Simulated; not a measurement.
Input:

Input:
```yaml
crystal:
  periodic: [false, false, false]
  atoms:
    - {symbol: C, position_ang: [0.65621067, -0.39687436, -0.52853236]}
    - {symbol: O, position_ang: [1.45421775, -0.89632698, -1.19815755]}
    - {symbol: C, position_ang: [-0.22869355, 0.23702582, 0.34198040]}
    - {symbol: O, position_ang: [0.27629136, 0.80648481, 1.33365768]}
    - {symbol: C, position_ang: [-1.69940992, 0.18755114, 0.02569503]}
    - {symbol: H, position_ang: [-1.90612884, -0.36571321, -0.89199072]}
    - {symbol: H, position_ang: [-2.22863414, -0.28754463, 0.85369269]}
    - {symbol: H, position_ang: [-2.07795303, 1.20577954, -0.08056141]}
basis:
  gaussian:
    orbitals: def2-TZVPD
hamiltonian:
  xc: {name: wB97M-V}
magnetization: {spin_polarized: true, initial_magnetization: 1}
output: {forces: true}
```

Problem. What final total energy does it print?

Solution. -266.52568 Eh (wB97M-V/def2-TZVPD). The basis has 218 functions.

It need not be the lowest isomer of its formula.
